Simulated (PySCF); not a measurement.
Computed shifts of a molecule C2H6F2OSi, PBE/pcSseg-1 run with PySCF, GIAO, gas phase, atoms alike by connectivity averaged where their shifts nearly agree, in ppm (number of nuclei): ¹³C: 80.9 (1), 61.0 (1). ²⁹Si: 12.4 (1). ¹⁹F: -243.3 (1), -336.0 (1). ¹H: 5.37 (1), 5.15 (1), 4.89 (1), 4.14 (2), -0.57 (1). References: ¹⁷O against H2O (σ = 334.3 ppm); ¹³C against TMS (σ = 182.0 ppm); ²⁹Si against TMS (σ = 335.4 ppm); ¹⁹F against CFCl3 (σ = 133.6 ppm); ¹H against TMS (σ = 31.49 ppm), references at their B3LYP-D3(BJ)/def2-TZVP geometries, non-relativistic. The structure is a stationary point at TPSSh-D3(BJ)/def2-SVP. One conformer was computed; it need not be the lowest.

Task: Pick the molecule that these values belong to.
A) FC(F)CO[SiH3]
B) OC[Si@H](F)CF
C) OC[C@@H](F)[SiH2]F
D) C[Si](F)(F)CO

Result: B, OC[Si@H](F)CF
